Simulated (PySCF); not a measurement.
Isomers of C5H12Si2. Level of theory: TDDFT PBE0/def2-SVPD, vertical, gas phase, core orbitals frozen in the response (PySCF 2.14.0, density-fitted response routines). Geometries: GFN2-xTB; one conformer of each isolated species. Triplets are in the Tamm–Dancoff approximation.

A. `CCC[SiH2]C#C[SiH3]`
B. `CC(C)[SiH2]C#C[SiH3]`
C. `C#C[C@@H]([SiH3])[C@H](C)[SiH3]`
D. `[SiH3]/C=C(/CC=C)[SiH3]`

Lowest singlet levels (six at most, fewer where fewer were computed) with oscillator strengths:

1. 5.64 eV (f 0.000); 5.87 eV (f 0.014); 5.87 eV (f 0.004); 6.84 eV (f 0.274); 6.96 eV (f 0.002); 7.23 eV (f 0.004); T1 4.62 eV
2. 6.37 eV (f 0.002); 6.58 eV (f 0.039); 6.63 eV (f 0.009); 6.75 eV (f 0.002); 7.08 eV (f 0.076); 7.13 eV (f 0.026); T1 5.28 eV
3. 5.42 eV (f 0.034); 6.00 eV (f 0.230); 6.17 eV (f 0.061); 6.73 eV (f 0.011); 6.81 eV (f 0.009); 7.06 eV (f 0.044); T1 3.84 eV
4. 5.65 eV (f 0.000); 5.88 eV (f 0.011); 5.88 eV (f 0.004); 7.13 eV (f 0.490); 7.26 eV (f 0.008); 7.31 eV (f 0.008); T1 4.62 eV

**Question.** Match each spectrum to its molecule.

**Answer.** 1 = B, 2 = C, 3 = D, 4 = A.
- A: S1 at 5.65 eV, HOMO-1→LUMO (47%), HOMO→LUMO+1 (45%); Löwdin shares by element: HOMO carbon 71% or more, silicon 8% or more (atoms not listed hold the other 21%); LUMO carbon 51% or more, silicon 27% (atoms not listed hold the other 22%); HOMO -7.91 and LUMO -0.45 eV.
- B: S1 at 5.64 eV, HOMO-1→LUMO (51%), HOMO→LUMO+1 (38%); Löwdin shares by element: HOMO carbon 62% or more, silicon 11% or more (atoms not listed hold the other 26%); LUMO carbon 50% or more, silicon 27% (atoms not listed hold the other 23%); HOMO -7.84 and LUMO -0.49 eV; point group Cs, 1 of its 6 listed states under f = 0.0005.
- C: S1 at 6.37 eV, HOMO→LUMO (52%), HOMO→LUMO+3 (25%); Löwdin shares by element: HOMO carbon 62% or more, silicon 10% or more (atoms not listed hold the other 28%); LUMO silicon 31%, carbon 13% or more (atoms not listed hold the other 56%); HOMO -7.30 and LUMO 0.29 eV.
- D: S1 at 5.42 eV, HOMO→LUMO (69%), HOMO-1→LUMO (21%); Löwdin shares by element: HOMO carbon 78% or more (atoms not listed hold the other 22%); LUMO carbon 52% or more, silicon 18% (atoms not listed hold the other 29%); HOMO -7.46 and LUMO -0.98 eV.
A and B have S1 within 0.01 eV of each other; their strongest listed levels stand at 7.13 eV (f 0.490) and 6.84 eV (f 0.274).

Time and hardware: 4 timed runs behind this (TDDFT PBE0/def2-SVPD; inputs of 19 atoms) needed 74 s to 1.7 min of wall time each, on one thread of Arm Neoverse N1 or Arm Neoverse V1. The hosts were shared with other jobs, which can slow a run.
